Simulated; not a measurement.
# Nudged elastic band run: BCl₂FH₂

Input:

```yaml
crystal:
  periodic: [false, false, false]
  atoms:
    - { symbol: B, position_ang: [-0.05897, -0.094206, 0.110884] }
    - { symbol: Cl, position_ang: [-0.045918, 0.373882, 1.89923] }
    - { symbol: H, position_ang: [1.012781, -0.004336, -0.444679] }
    - { symbol: Cl, position_ang: [-1.531357, 0.282792, -0.764176] }
    - { symbol: F, position_ang: [-0.155343, -1.774527, 0.496237] }
    - { symbol: H, position_ang: [-0.170191, -1.490405, 1.448204] }
basis:
  gaussian: { orbitals: def2-SVP }
hamiltonian:
  xc: lda
neb:
  order_check: false
  images: 7
  f_tol: 0.03
  max_iterations: 60
  final_atoms:
    - { symbol: B, position_ang: [-0.08812208, -0.43857998, -0.36030405] }
    - { symbol: Cl, position_ang: [-0.03611462, 0.14361583, 2.36362381] }
    - { symbol: H, position_ang: [1.00122375, 0.07317664, -0.50403825] }
    - { symbol: Cl, position_ang: [-1.54388619, 0.34255052, -0.9008179] }
    - { symbol: F, position_ang: [-0.17790296, -1.69668049, 0.05185802] }
    - { symbol: H, position_ang: [-0.10419589, -1.13088251, 2.09537836] }
  initial_path:
    images:
      - { positions_ang: [[-0.05897, -0.094206, 0.110884], [-0.045918, 0.373882, 1.89923], [1.012781, -0.004336, -0.444679], [-1.531357, 0.282792, -0.764176], [-0.155343, -1.774527, 0.496237], [-0.170191, -1.490405, 1.448204]] }
      - { positions_ang: [[-0.03948389, -0.07067381, 0.08489493], [-0.0302423, 0.27205831, 1.9785913], [1.02188123, -0.01168399, -0.48041602], [-1.5458991, 0.23223902, -0.80402092], [-0.17946933, -1.71115072, 0.49582106], [-0.17578462, -1.41758882, 1.47082964]] }
      - { positions_ang: [[-0.01999778, -0.04714161, 0.05890586], [-0.01456661, 0.17023462, 2.0579526], [1.03098147, -0.01903197, -0.51615304], [-1.56044119, 0.18168604, -0.84386583], [-0.20359566, -1.64777444, 0.49540513], [-0.18137823, -1.34477264, 1.49345527]] }
      - { positions_ang: [[-0.00051167, -0.02360942, 0.03291679], [0.00110909, 0.06841094, 2.13731391], [1.0400817, -0.02637996, -0.55189005], [-1.57498329, 0.13113306, -0.88371075], [-0.22772199, -1.58439816, 0.49498919], [-0.18697185, -1.27195646, 1.51608091]] }
      - { positions_ang: [[0.01897445, -7.723e-05, 0.00692772], [0.01678478, -0.03341275, 2.21667521], [1.04918194, -0.03372795, -0.58762707], [-1.58952539, 0.08058009, -0.92355566], [-0.25184832, -1.52102188, 0.49457326], [-0.19256546, -1.19914028, 1.53870654]] }
      - { positions_ang: [[-0.00779969, -0.10970291, -0.08488022], [0.00355993, 0.01084439, 2.25341236], [1.03719239, -0.0070018, -0.56672987], [-1.57811559, 0.14607269, -0.91787122], [-0.23336198, -1.56493653, 0.38389445], [-0.17047307, -1.18207584, 1.6778745]] }
      - { positions_ang: [[-0.03457382, -0.2193286, -0.17668816], [-0.00966492, 0.05510154, 2.29014951], [1.02520284, 0.01972434, -0.54583266], [-1.56670579, 0.2115653, -0.91218678], [-0.21487564, -1.60885119, 0.27321564], [-0.14838068, -1.1650114, 1.81704245]] }
      - { positions_ang: [[-0.06134795, -0.32895429, -0.2684961], [-0.02288977, 0.09935868, 2.32688666], [1.0132133, 0.04645049, -0.52493546], [-1.55529599, 0.27705791, -0.90650234], [-0.1963893, -1.65276584, 0.16253683], [-0.12628829, -1.14794695, 1.95621041]] }
      - { positions_ang: [[-0.08812208, -0.43857998, -0.36030405], [-0.03611462, 0.14361583, 2.36362381], [1.00122375, 0.07317664, -0.50403825], [-1.54388619, 0.34255052, -0.9008179], [-0.17790296, -1.69668049, 0.05185802], [-0.10419589, -1.13088251, 2.09537836]] }
```

Run as:

```bash
$ dft run input.yaml --threads 1 --pin off --max-ram 2048MiB --backend cpu --events-out ev --progress --plain --runs-dir out
```

Output, in part (warnings, iteration lines, the closing report on the highest movable image, with atoms numbered from 0):

```
NEB end point (image 0): max|allowed force component| = 2.176e-2 eV/Å (the criterion of neb.relax_end_points is 1.000e-2)
NEB end point (image 8): max|allowed force component| = 6.633e-3 eV/Å (the criterion of neb.relax_end_points is 1.000e-2)
NEB iter   1: max|band force component| = 4.348e0 eV/Å  barrier→ = 1.5874 eV  barrier← = 2.0283 eV  Δτ_max = 0.2000 Å  (217 SCF iters)
NEB iter   2: max|band force component| = 1.643e0 eV/Å  barrier→ = 0.3092 eV  barrier← = 0.7502 eV  Δτ_max = 0.1771 Å  (212 SCF iters)
NEB iter   3: max|band force component| = 1.805e0 eV/Å  barrier→ = 0.0973 eV  barrier← = 0.5382 eV  Δτ_max = 0.0922 Å  (198 SCF iters)
NEB iter   4: max|band force component| = 1.093e0 eV/Å  barrier→ = 0.1164 eV  barrier← = 0.5574 eV  Δτ_max = 0.0916 Å  (199 SCF iters)
NEB iter   5: max|band force component| = 7.321e-1 eV/Å  barrier→ = 0.0805 eV  barrier← = 0.5215 eV  Δτ_max = 0.0567 Å  (190 SCF iters)
NEB iter   6: max|band force component| = 4.241e-1 eV/Å  barrier→ = 0.0491 eV  barrier← = 0.4900 eV  CI = image 2  Δτ_max = 0.0484 Å  (172 SCF iters)
NEB iter   7: max|band force component| = 2.183e-1 eV/Å  barrier→ = 0.0432 eV  barrier← = 0.4842 eV  CI = image 2  Δτ_max = 0.0167 Å  (177 SCF iters)
NEB iter   8: max|band force component| = 9.106e-2 eV/Å  barrier→ = 0.0426 eV  barrier← = 0.4836 eV  CI = image 2  Δτ_max = 0.0102 Å  (173 SCF iters)
NEB iter   9: max|band force component| = 3.941e-2 eV/Å  barrier→ = 0.0425 eV  barrier← = 0.4834 eV  CI = image 2  Δτ_max = 0.0036 Å  (173 SCF iters)
NEB iter  10: max|band force component| = 1.452e-2 eV/Å  barrier→ = 0.0425 eV  barrier← = 0.4834 eV  CI = image 2  Δτ_max = 0.0000 Å  (325 SCF iters)
Total energy: -28356.07643596 eV, -1042.0665885827 hartree
Atom 0 at    -0.067241    -0.235162     0.040586 Å, force    -0.005241    -0.004157    -0.003037 eV/Å
Atom 1 at    -0.047570     0.231788     1.969106 Å, force    -0.000763     0.000590    -0.000919 eV/Å
Atom 2 at     1.016111     0.008182    -0.441060 Å, force     0.001592     0.000138    -0.000790 eV/Å
Atom 3 at    -1.534951     0.279468    -0.771061 Å, force     0.004082    -0.001035     0.003738 eV/Å
Atom 4 at    -0.163169    -1.717454     0.438832 Å, force     0.001277     0.007178    -0.001190 eV/Å
Atom 5 at    -0.152177    -1.273621     1.509297 Å, force    -0.000946    -0.002714     0.002197 eV/Å
Dipole moment:     0.084548    -0.175552     0.268182 e Å
```

It converged. A vibrational analysis at the climbing image gives one clearly imaginary mode, 472i cm⁻¹: a first-order saddle point. The orbitals stay closed-shell, which can raise the energy where a bond breaks towards radicals; this wasn't checked here.

Final band (atoms are numbered from 1 in the order of the input):

```csv
image,path coordinate (Å),energy (kJ/mol),B1–Cl2 (Å),F5–H6 (Å),Cl2–H6 (Å)
0,0.00,0.0,1.85,0.99,1.92
1,0.17,1.6,1.90,1.05,1.74
2,0.33,4.1,1.98,1.16,1.58
3,0.50,-1.6,2.09,1.32,1.45
4,0.67,-15.8,2.22,1.50,1.37
5,0.84,-29.3,2.38,1.66,1.33
6,1.01,-37.9,2.54,1.82,1.31
7,1.18,-41.7,2.69,1.97,1.31
8,1.35,-42.5,2.79,2.12,1.30
```

The run took 80 s on 1 thread of Arm Neoverse V1, on a shared host, peak memory 0.13 GiB.
